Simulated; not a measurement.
H2OSi, SMILES `O=[SiH2]` (charge 0, multiplicity 1).

Cartesian coordinates (Å):
```xyz
4

O      1.4533    -0.5473     0.0601
Si     0.0324    -0.0122     0.0013
H     -1.1746    -0.8687    -0.0481
H     -0.3111     1.4281    -0.0134
```
Charge 0, multiplicity 1.

Frozen-core energies in cc-pVDZ from the program at a geometry from B3LYP-D3(BJ)/def2-TZVP; the HF reference has <S^2> = 0.00 and the T1 diagnostic is 0.025.

```
level    energy (Ha)
-------  -----------
HF        -364.92594
MP2       -365.21651
CCSD      -365.23064
CCSD(T)   -365.24042
```

Problem. Estimate the energies of CCSDT, CCSDT(Q) and CCSDTQ, and give each level's difference from CCSDTQ.

Solution. 
| level | energy (Ha) | difference from CCSDTQ (mHa) |
|---|---|---|
| MP2 | -365.21651 | 25.74 |
| CCSD | -365.23064 | 11.61 |
| CCSD(T) | -365.24042 | 1.83 |
| CCSDT | -365.24119 | 1.06 |
| CCSDT(Q) | -365.24251 | -0.26 |
| CCSDTQ | -365.24225 | 0.00 |
